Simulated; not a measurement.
## One elementary step

Start structure (GeSiH4Cl2, closed shell), relaxed at PBE0-D4/def2-TZVP:

```
atom    x (Å)    y (Å)    z (Å)
 Ge1  -0.1090   0.3633   1.1872
 Si2   0.2184  -0.4010  -1.0376
  H3   1.4116  -1.2572  -1.2231
 Cl4  -1.4114  -1.4990  -1.6271
 Cl5   0.4310   1.2118  -2.2878
  H6  -1.3759   1.2269   1.2356
  H7   1.1033   1.1973   1.6271
  H8  -0.2679  -0.8419   2.1258
```

The step: GeSiH₄Cl₂ ([Cl][SiH]([Cl])[GeH3]) → SiCl₂ + GeH₄; bonds formed: Ge1–H3; bonds broken: Ge1–Si2, Si2–H3. Computed with an electronic-structure code (basis: def2-TZVPP and def2-QZVPP); correlated methods freeze the cores. Filled d shells of the heavier atoms are correlated. The def2 sets are not built for correlating such inner shells, so the correlated values are less sure here. Extrapolation: Hartree–Fock as exp(−7.88 √X), correlation as X^−2.97. Energies below are by CCSD(T) at an estimated basis limit (MP2 extrapolated from triple and quadruple zeta, plus CCSD(T) − MP2 in triple zeta).

Task: What are the electronic barrier and the energy of the step, from the start structure to the end structure? (An estimate is asked for; the value comes from the calculation.)

Result: Computed: Barrier 58.96 kcal/mol; step energy 36.94 kcal/mol (uphill); reverse barrier, their difference, 22.02 kcal/mol. Barrier and step energy count from the start structure, the reverse barrier from the end structure.

The saddle point: One imaginary mode of 482i cm⁻¹.
```json
{"pair": "Ge1–H3", "start (Å)": "3.28", "saddle (Å)": "1.85", "end (Å)": "1.58"}
{"pair": "Ge1–Si2", "start (Å)": "2.38", "saddle (Å)": "2.45", "end (Å)": "3.42"}
{"pair": "Si2–H3", "start (Å)": "1.48", "saddle (Å)": "1.69", "end (Å)": "2.07"}
```

Zero-point energy (harmonic, PBE0-D4): ZPE is 22.43 kcal/mol at the start and 21.06 kcal/mol at the saddle, so the barrier goes from 58.96 to 57.59 kcal/mol.

First-order rate constant out of the start structure at 498 K by transition-state theory, with harmonic vibrational free energies alone and no tunnelling: ΔA‡ = 58.45 kcal/mol, so k = (kB T/h) exp(−ΔA‡/kB T) ≈ 10^-13 s⁻¹ (an order of magnitude at best: rotation, the number of equivalent paths and anharmonicity are left out).

The T1 diagnostic stays at or below 0.013. The restricted Hartree–Fock reference is unstable towards an unrestricted one at one or more of these structures.

Losses and insertions of silylenes and their heavier kin drive the gas-phase chemistry of silicon and germanium vapour deposition.

Labels in which every atom is bracketed show which atoms are joined, not bond orders.

For scale, one of the runs: CCSD(T)/def2-TZVPP, 230 basis functions (an equivalent command: `dft run in.yaml --threads 4`). Hardware: 4 CPU threads, shared host. Wall time 2.1 min; peak host memory 3.5 GiB.
